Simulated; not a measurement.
Problem. Mt, 109 electrons, occupied as [Hg] 5f14 6p5 6d7 7s2 7p1 (a chosen configuration; the ground configuration is not known). Method: scalar-relativistic Kohn-Sham, PBEsol, spin-polarised, spherical densities, point nucleus; open shells are filled with parallel spins first (spin-orbit coupling, left out, can overturn this in heavy ions); computed with a radial shooting solver on a logarithmic mesh with Libxc functionals. Some entries of the table are withheld. Estimate them.

orbital  occ.  eigenvalue (eV)  r(max) (bohr)
1s up       1        -179590.0       0.005607
1s down     1        -179589.9       0.005607
2s up       1        -36081.84        0.03597
2s down     1        -36081.69        0.03597
2p up       3        -27451.43        0.03306
2p down     3        -27451.28        0.03306
3s up       1        -9590.330         0.1038
3s down     1        -9590.241         0.1038
3p up       3        -7283.059         0.1120
3p down     3        -7282.968         0.1120
3d up       5        -5836.813        0.09255
3d down     5        -5836.696        0.09255
4s up       1        -2695.530         0.2303
4s down     1        -2695.377         0.2303
4p up       3        -1950.059         0.2565
4p down     3        -1949.911         0.2565
4d up       5        -1399.430         0.2591
4d down     5        -1399.264         0.2591
4f up       7        -876.2016         0.2189
4f down     7        -876.0434         0.2189
5s up       1        -680.5553         0.4609
5s down     1        -680.2214         0.4609
5p up       3        -435.0404         0.5265
5p down     3        -434.7374         0.5266
5d up       5        -237.4916         0.5808
5d down     5        -237.1381         0.5809
6s up       1        -119.8152         0.9278
6s down     1        -118.3509         0.9253
6p up       3         -56.8235          1.131
5f up       7         -56.4232         0.6545
5f down     7         -55.6998         0.6538
6p down     2         -54.6347          1.126
7s up       1         -11.3399            (1)
6d up       5              (2)          1.498
7s down     1          -9.6551            (3)
6d down     2              (4)          1.501
7p up       1          -2.5172            (5)

Solution. 
(1) 7s up r(max) (bohr): 2.178
(2) 6d up eigenvalue (eV): -10.5469
(3) 7s down r(max) (bohr): 2.203
(4) 6d down eigenvalue (eV): -8.2800
(5) 7p up r(max) (bohr): 3.260

Time and hardware: the run behind this needed 0.58 s of wall time on one thread (processor not recorded).
